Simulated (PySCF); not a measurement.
C4H12NSi (SMILES C[N][Si](C)(C)C), doublet, at a GFN2-xTB geometry; SVWN5/STO-3G in PySCF.

Here is a job for PySCF.
```python
from pyscf import gto, scf, dft

mol = gto.Mole()
mol.atom = '''
    C     2.438244   -0.046910    0.628698
    N     1.170687   -0.603093    0.428298
    Si   -0.310018    0.009134   -0.080628
    C    -0.442604    1.866722   -0.518810
    C    -1.578780   -0.402114    1.299921
    C    -0.842829   -1.033978   -1.601426
    H     2.514826    1.025359    0.414601
    H     3.163570   -0.587350    0.007578
    H     2.742482   -0.225817    1.667636
    H    -1.442609    2.149792   -0.834118
    H     0.239295    2.122880   -1.325197
    H    -0.182143    2.484713    0.336239
    H    -1.410067    0.213975    2.175171
    H    -2.588183   -0.228596    0.944912
    H    -1.489034   -1.440960    1.591377
    H    -0.233030   -0.796591   -2.465073
    H    -0.733713   -2.089455   -1.386332
    H    -1.880147   -0.836492   -1.846384
'''
mol.basis = 'sto-3g'
mol.charge = 0
mol.spin = 1
mol.verbose = 4
mol.build()

mf = dft.UKS(mol)
mf.xc = 'lda,vwn'
mf.kernel()
mf.analyze()
```

Output, abridged:

```
PySCF version 2.14.0

[INPUT] verbose = 4
[INPUT] num. atoms = 18
[INPUT] num. electrons = 57
[INPUT] charge = 0
[INPUT] spin (= nelec alpha-beta = 2S) = 1
[INPUT] symmetry False subgroup None
[INPUT] Mole.unit = angstrom
[INPUT] Symbol           X                Y                Z      unit          X                Y                Z       unit  Magmom
[INPUT]  1 C      2.438244000000  -0.046910000000   0.628698000000 AA    4.607613384864  -0.088647052503   1.188067035062 Bohr   0.0
[INPUT]  2 N      1.170687000000  -0.603093000000   0.428298000000 AA    2.212277807589  -1.139680597642   0.809365919699 Bohr   0.0
[INPUT]  3 Si    -0.310018000000   0.009134000000  -0.080628000000 AA   -0.585849113685   0.017260758422  -0.152364837971 Bohr   0.0
[INPUT]  4 C     -0.442604000000   1.866722000000  -0.518810000000 AA   -0.836400341637   3.527593330700  -0.980408810686 Bohr   0.0
[INPUT]  5 C     -1.578780000000  -0.402114000000   1.299921000000 AA   -2.983461810941  -0.759885330853   2.456494673571 Bohr   0.0
[INPUT]  6 C     -0.842829000000  -1.033978000000  -1.601426000000 AA   -1.592715979841  -1.953935238826  -3.026256548758 Bohr   0.0
[INPUT]  7 H      2.514826000000   1.025359000000   0.414601000000 AA    4.752332390935   1.937647689358   0.783482340971 Bohr   0.0
[INPUT]  8 H      3.163570000000  -0.587350000000   0.007578000000 AA    5.978280875890  -1.109930639263   0.014320344572 Bohr   0.0
[INPUT]  9 H      2.742482000000  -0.225817000000   1.667636000000 AA    5.182539881549  -0.426732284271   3.151375315465 Bohr   0.0
[INPUT] 10 H     -1.442609000000   2.149792000000  -0.834118000000 AA   -2.726135914833   4.062518104781  -1.576254575570 Bohr   0.0
[INPUT] 11 H      0.239295000000   2.122880000000  -1.325197000000 AA    0.452202012978   4.011661795317  -2.504259391095 Bohr   0.0
[INPUT] 12 H     -0.182143000000   2.484713000000   0.336239000000 AA   -0.344200385507   4.695427068146   0.635399622398 Bohr   0.0
[INPUT] 13 H     -1.410067000000   0.213975000000   2.175171000000 AA   -2.664640447287   0.404354147504   4.110477464096 Bohr   0.0
[INPUT] 14 H     -2.588183000000  -0.228596000000   0.944912000000 AA   -4.890957030255  -0.431983833171   1.785624891815 Bohr   0.0
[INPUT] 15 H     -1.489034000000  -1.440960000000   1.591377000000 AA   -2.813866450166  -2.723019756453   3.007266690932 Bohr   0.0
[INPUT] 16 H     -0.233030000000  -0.796591000000  -2.465073000000 AA   -0.440362878807  -1.505338823293  -4.658312847060 Bohr   0.0
[INPUT] 17 H     -0.733713000000  -2.089455000000  -1.386332000000 AA   -1.386516624033  -3.948497699603  -2.619787797721 Bohr   0.0
[INPUT] 18 H     -1.880147000000  -0.836492000000  -1.846384000000 AA   -3.552962903923  -1.580740785390  -3.489160080779 Bohr   0.0

nuclear repulsion = 310.833841614899
number of shells = 32
number of NR pGTOs = 138
number of NR cGTOs = 46
basis = sto-3g
ecp = {}

******** <class 'pyscf.dft.uks.UKS'> ********
method = UKS
initial guess = minao
damping factor = 0
level_shift factor = 0
DIIS = <class 'pyscf.scf.diis.CDIIS'>
diis_start_cycle = 1
diis_space = 8
diis_damp = 0
SCF conv_tol = 1e-09
SCF conv_tol_grad = None
SCF max_cycles = 50
direct_scf = True
direct_scf_tol = 1e-13
number electrons alpha = 29  beta = 28
XC library pyscf.dft.libxc version 7.1.2
    S. Lehtola, C. Steigemann, M. J. T. Oliveira, and M. A. L. Marques,  SoftwareX 7, 1–5 (2018)
XC functionals = lda,vwn
    P. A. M. Dirac,  Math. Proc. Cambridge Philos. Soc. 26, 376 (1930)
    F. Bloch,  Z. Phys. 57, 545 (1929)
    S. H. Vosko, L. Wilk, and M. Nusair,  Can. J. Phys. 58, 1200 (1980)
radial grids:
    Treutler-Ahlrichs [JCP 102, 346 (1995); DOI:10.1063/1.469408] (M4) radial grids

becke partition: Becke, JCP 88, 2547 (1988); DOI:10.1063/1.454033
pruning grids: <function nwchem_prune>
grids dens level: 3
symmetrized grids: False
atomic radii adjust function: <function treutler_atomic_radii_adjust>
small_rho_cutoff = 0
Set gradient conv threshold to 3.16228e-05
tot grids = 207256
init E= -494.696224293247

cycle= 1 E= -494.607106416916  delta_E= 0.0891  |g|= 0.42  |ddm|= 3.56
cycle= 2 E= -494.554454824431  delta_E= 0.0527  |g|= 0.514  |ddm|= 1.34
cycle= 3 E= -494.72599785799  delta_E= -0.172  |g|= 0.0443  |ddm|= 0.788
cycle= 4 E= -494.726973832398  delta_E= -0.000976  |g|= 0.0251  |ddm|= 0.111
cycle= 5 E= -494.727374006274  delta_E= -0.0004  |g|= 0.00446  |ddm|= 0.0415
cycle= 6 E= -494.727390148381  delta_E= -1.61e-05  |g|= 0.000896  |ddm|= 0.009
cycle= 7 E= -494.727390608418  delta_E= -4.6e-07  |g|= 0.000524  |ddm|= 0.00221
cycle= 8 E= -494.727390788324  delta_E= -1.8e-07  |g|= 7.84e-05  |ddm|= 0.000845
cycle= 9 E= -494.727390793437  delta_E= -5.11e-09  |g|= 1.95e-05  |ddm|= 0.000182
cycle= 10 E= -494.727390793666  delta_E= -2.29e-10  |g|= 6.71e-06  |ddm|= 3.41e-05
Extra cycle  E= -494.727390793667  delta_E= -1.14e-12  |g|= 7.22e-06  |ddm|= 2.01e-05
converged SCF energy = -494.727390793667  <S^2> = 0.75209616  2S+1 = 2.0020951
**** SCF Summaries ****
Total Energy =                        -494.727390793667155
Nuclear Repulsion Energy =             310.833841614898574
One-electron Energy =                -1301.958013197866194
Two-electron Energy =                  496.396780789300408
Two-electron Coulomb Energy =          547.388785392637942
DFT Exchange-Correlation Energy =      -50.992004603337534
**** MO energy ****
                             alpha | beta                alpha | beta
MO #1   energy= -64.37608937391    | -64.3763520244869  occ= 1 | 1
MO #2   energy= -13.5637101689914  | -13.5488463930453  occ= 1 | 1
MO #3   energy= -9.62046576005967  | -9.62120038928045  occ= 1 | 1
MO #4   energy= -9.53791326585659  | -9.53684375661032  occ= 1 | 1
MO #5   energy= -9.53776590557389  | -9.53669656843631  occ= 1 | 1
MO #6   energy= -9.53389982465089  | -9.53402847092484  occ= 1 | 1
MO #7   energy= -4.81872804077524  | -4.81909740743417  occ= 1 | 1
MO #8   energy= -3.21552591919709  | -3.21597843550349  occ= 1 | 1
MO #9   energy= -3.21277082363455  | -3.21316967481443  occ= 1 | 1
MO #10  energy= -3.21258108978915  | -3.21294858175009  occ= 1 | 1
MO #11  energy= -0.72793106801322  | -0.703032465586799 occ= 1 | 1
MO #12  energy= -0.593099319593256 | -0.591479308025631 occ= 1 | 1
MO #13  energy= -0.558503154990127 | -0.558079709391907 occ= 1 | 1
MO #14  energy= -0.556806776283771 | -0.55522248813239  occ= 1 | 1
MO #15  energy= -0.527461695501638 | -0.513740165016393 occ= 1 | 1
MO #16  energy= -0.37843664458109  | -0.371683054272023 occ= 1 | 1
MO #17  energy= -0.346078478006296 | -0.335094895474082 occ= 1 | 1
MO #18  energy= -0.337639810533988 | -0.334449355957573 occ= 1 | 1
MO #19  energy= -0.319575234179407 | -0.31743846989274  occ= 1 | 1
MO #20  energy= -0.308821958969161 | -0.307973928032327 occ= 1 | 1
MO #21  energy= -0.307569783237313 | -0.307174756759882 occ= 1 | 1
MO #22  energy= -0.293568597563044 | -0.293432435081759 occ= 1 | 1
MO #23  energy= -0.293110868444182 | -0.291957713539725 occ= 1 | 1
MO #24  energy= -0.285354278194932 | -0.284790977637516 occ= 1 | 1
MO #25  energy= -0.261641880464773 | -0.252306513895846 occ= 1 | 1
MO #26  energy= -0.205325101356519 | -0.19858254056167  occ= 1 | 1
MO #27  energy= -0.198391969943312 | -0.196278685720242 occ= 1 | 1
MO #28  energy= -0.0922977759453454 | -0.0469171811232104 occ= 1 | 1
MO #29  energy= -0.0714504833108117 | -0.0215318247190845 occ= 1 | 0
MO #30  energy= 0.238868174405596  | 0.248156588211173  occ= 0 | 0
MO #31  energy= 0.283056385071924  | 0.286409124244976  occ= 0 | 0
MO #32  energy= 0.291500417652124  | 0.297367707791124  occ= 0 | 0
MO #33  energy= 0.295243657549632  | 0.301470567215884  occ= 0 | 0
MO #34  energy= 0.398704702615125  | 0.407591080146537  occ= 0 | 0
MO #35  energy= 0.402848451733976  | 0.410230235193206  occ= 0 | 0
MO #36  energy= 0.427651554655145  | 0.428833577194904  occ= 0 | 0
MO #37  energy= 0.431960219358596  | 0.432649403656989  occ= 0 | 0

To work with the spin densities directly, `use mulliken_meta_spin()` only printing them here.

 ** Mulliken spin pop alpha/beta on meta-lowdin orthogonal AOs **
 ** Mulliken Spin Density (per AO)  **
spin_pop of  0 C 1s       -0.00000
spin_pop of  0 C 2s       -0.00633
spin_pop of  0 C 2px      -0.01806
spin_pop of  0 C 2py      -0.00405
spin_pop of  0 C 2pz      -0.00475
spin_pop of  1 N 1s       -0.00001
spin_pop of  1 N 2s        0.01861
spin_pop of  1 N 2px       0.06809
spin_pop of  1 N 2py       0.05107
spin_pop of  1 N 2pz       0.74774
spin_pop of  2 Si 1s       -0.00000
spin_pop of  2 Si 2s        0.00000
spin_pop of  2 Si 3s       -0.00700
spin_pop of  2 Si 2px      -0.00002
spin_pop of  2 Si 2py      -0.00000
spin_pop of  2 Si 2pz      -0.00001
spin_pop of  2 Si 3px      -0.01829
spin_pop of  2 Si 3py      -0.00470
spin_pop of  2 Si 3pz      -0.01030
spin_pop of  3 C 1s       -0.00000
spin_pop of  3 C 2s       -0.00109
spin_pop of  3 C 2px      -0.00011
spin_pop of  3 C 2py      -0.00325
spin_pop of  3 C 2pz      -0.00027
spin_pop of  4 C 1s        0.00000
spin_pop of  4 C 2s        0.00847
spin_pop of  4 C 2px       0.02124
spin_pop of  4 C 2py       0.00337
spin_pop of  4 C 2pz       0.02040
spin_pop of  5 C 1s        0.00000
spin_pop of  5 C 2s        0.00847
spin_pop of  5 C 2px       0.00578
spin_pop of  5 C 2py       0.01282
spin_pop of  5 C 2pz       0.02641
spin_pop of  6 H 1s       -0.00091
spin_pop of  7 H 1s        0.04618
spin_pop of  8 H 1s        0.04618
spin_pop of  9 H 1s       -0.00040
spin_pop of  10 H 1s       -0.00002
spin_pop of  11 H 1s       -0.00002
spin_pop of  12 H 1s       -0.00151
spin_pop of  13 H 1s        0.00030
spin_pop of  14 H 1s       -0.00141
spin_pop of  15 H 1s       -0.00151
spin_pop of  16 H 1s       -0.00141
spin_pop of  17 H 1s        0.00030
 ** Mulliken Spin Density (per atom)  **
spin density of  0 C =     -0.03319
spin density of  1 N =      0.88551
spin density of  2 Si =     -0.04032
spin density of  3 C =     -0.00471
spin density of  4 C =      0.05348
spin density of  5 C =      0.05348
spin density of  6 H =     -0.00091
spin density of  7 H =      0.04618
spin density of  8 H =      0.04618
spin density of  9 H =     -0.00040
spin density of  10 H =     -0.00002
spin density of  11 H =     -0.00002
spin density of  12 H =     -0.00151
spin density of  13 H =      0.00030
spin density of  14 H =     -0.00141
spin density of  15 H =     -0.00151
spin density of  16 H =     -0.00141
spin density of  17 H =      0.00030
 ** Mulliken pop alpha/beta on meta-lowdin orthogonal AOs **
 ** Mulliken pop       alpha | beta **
In total            29.00000 | 28.00000
 ** Mulliken atomic charges   ( Nelec_alpha | Nelec_beta ) **
charge of  0C =     -0.13221  (     3.04951      3.08270 )
charge of  1N =     -0.27319  (     4.07935      3.19384 )
charge of  2Si =      0.64833  (     6.65567      6.69599 )
charge of  3C =     -0.33531  (     3.16530      3.17001 )
charge of  4C =     -0.32206  (     3.18777      3.13429 )
charge of  5C =     -0.32206  (     3.18777      3.13429 )
charge of  6H =      0.04479  (     0.47715      0.47806 )
charge of  7H =      0.07769  (     0.48425      0.43806 )
charge of  8H =      0.07769  (     0.48425      0.43806 )
charge of  9H =      0.06003  (     0.46978      0.47019 )
charge of  10H =      0.05610  (     0.47194      0.47196 )
charge of  11H =      0.05610  (     0.47194      0.47196 )
charge of  12H =      0.05830  (     0.47009      0.47161 )
charge of  13H =      0.06007  (     0.47011      0.46982 )
charge of  14H =      0.06368  (     0.46745      0.46887 )
charge of  15H =      0.05830  (     0.47009      0.47161 )
charge of  16H =      0.06368  (     0.46745      0.46887 )
charge of  17H =      0.06007  (     0.47011      0.46982 )
Dipole moment(X, Y, Z, Debye):  0.31638,  0.97049, -0.13109
```
